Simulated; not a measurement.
Values are calculated unless marked as measured or tabulated.
Pa, 91 electrons, occupied as [Rn] 5f2 6d1 7s2 (the NIST ground configuration).

Code: a radial shooting solver on a logarithmic mesh with Libxc functionals. Model: Dirac Kohn-Sham, PBE, spin-unpolarised, spherical densities, finite nucleus; open shells are shared between the two j in proportion to 2j + 1; Fermi nuclear charge, rms radius 5.6995 fm.

Energy parts (eV):
part                       energy
total                  -742500.54
kinetic                 902877.41
electron-nucleus      -1910268.32
Hartree                 277648.95
exchange-correlation    -12758.59

Orbitals (lengths in bohr, moments of r in powers of bohr; <r^-3> diverges for s and p1/2; r(max) is where P^2 peaks):
| orbital | occ. | eigenvalue (eV) | <r> | r(max) | <1/r> | <r^-3> | small-component weight |
|---|---|---|---|---|---|---|---|
| 1s1/2 | 2 | -112628.9 | 0.01388 | 0.008290 | 120.1 | - | 1.24e-01 |
| 2s1/2 | 2 | -20948.88 | 0.05750 | 0.04938 | 30.30 | - | 2.92e-02 |
| 2p1/2 | 2 | -20212.53 | 0.04661 | 0.03532 | 30.28 | - | 2.93e-02 |
| 2p3/2 | 4 | -16587.57 | 0.05669 | 0.04413 | 22.50 | 33960 | 2.49e-02 |
| 3s1/2 | 2 | -5267.559 | 0.1496 | 0.1393 | 11.04 | - | 1.00e-02 |
| 3p1/2 | 2 | -4928.497 | 0.1406 | 0.1290 | 10.96 | - | 9.96e-03 |
| 3p3/2 | 4 | -4095.794 | 0.1588 | 0.1465 | 8.903 | 8382 | 8.66e-03 |
| 3d3/2 | 4 | -3549.384 | 0.1370 | 0.1128 | 8.806 | 1490 | 8.56e-03 |
| 3d5/2 | 6 | -3379.405 | 0.1424 | 0.1174 | 8.386 | 1154 | 8.23e-03 |
| 4s1/2 | 2 | -1331.693 | 0.3258 | 0.3103 | 4.730 | - | 3.61e-03 |
| 4p1/2 | 2 | -1178.599 | 0.3242 | 0.3062 | 4.623 | - | 3.51e-03 |
| 4p3/2 | 4 | -962.7661 | 0.3605 | 0.3403 | 3.916 | 2196 | 3.01e-03 |
| 4d3/2 | 4 | -716.3390 | 0.3579 | 0.3284 | 3.735 | 364.8 | 2.80e-03 |
| 4d5/2 | 6 | -676.5111 | 0.3688 | 0.3382 | 3.588 | 275.1 | 2.68e-03 |
| 4f5/2 | 6 | -353.0026 | 0.3597 | 0.2887 | 3.315 | 67.24 | 2.34e-03 |
| 4f7/2 | 8 | -342.7364 | 0.3651 | 0.2931 | 3.260 | 63.02 | 2.29e-03 |
| 5s1/2 | 2 | -292.8455 | 0.6831 | 0.6477 | 2.087 | - | 1.14e-03 |
| 5p1/2 | 2 | -233.8894 | 0.7118 | 0.6673 | 1.976 | - | 1.05e-03 |
| 5p3/2 | 4 | -183.6958 | 0.7909 | 0.7390 | 1.716 | 508.6 | 8.81e-04 |
| 5d3/2 | 4 | -97.0791 | 0.8914 | 0.8026 | 1.491 | 69.06 | 6.91e-04 |
| 5d5/2 | 6 | -89.6729 | 0.9198 | 0.8264 | 1.437 | 51.36 | 6.54e-04 |
| 5f5/2 | 0.857143 | -2.6568 | 1.590 | 1.103 | 0.8629 | 4.889 | 2.60e-04 |
| 5f7/2 | 1.14286 | -1.9597 | 1.658 | 1.126 | 0.8343 | 4.398 | 2.45e-04 |
| 6s1/2 | 2 | -45.3548 | 1.513 | 1.387 | 0.8782 | - | 2.75e-04 |
| 6p1/2 | 2 | -28.5045 | 1.697 | 1.517 | 0.7750 | - | 2.18e-04 |
| 6p3/2 | 4 | -20.3586 | 1.936 | 1.711 | 0.6663 | 79.12 | 1.68e-04 |
| 6d3/2 | 0.4 | -2.6614 | 3.219 | 2.402 | 0.4046 | 4.525 | 6.11e-05 |
| 6d5/2 | 0.6 | -2.1992 | 3.437 | 2.532 | 0.3790 | 3.094 | 5.34e-05 |
| 7s1/2 | 2 | -4.1644 | 4.143 | 3.566 | 0.3030 | - | 3.49e-05 |
| 7p1/2 | 0 | -1.5933 | 5.485 | 4.517 | 0.2273 | - | 1.86e-05 |
| 7p3/2 | 0 | -1.0458 | 6.416 | 5.235 | 0.1935 | 5.188 | 1.35e-05 |

The highest occupied level is 5f7/2 at -1.960 eV. For comparison, the ionisation energy in NIST's Atomic Spectra Database is 5.9 eV (semi-empirical). In exact Kohn-Sham theory the highest level is minus the ionisation energy, but local and semilocal functionals leave it too shallow, through self-interaction and a potential that decays too fast; potentials with the right tail come closer.

Beside tabulated values, note that spin-unpolarised runs miss the spin-polarisation part of the exchange energy of open shells.

The run behind this needed 0.25 s (wall time) on one thread (processor not recorded).
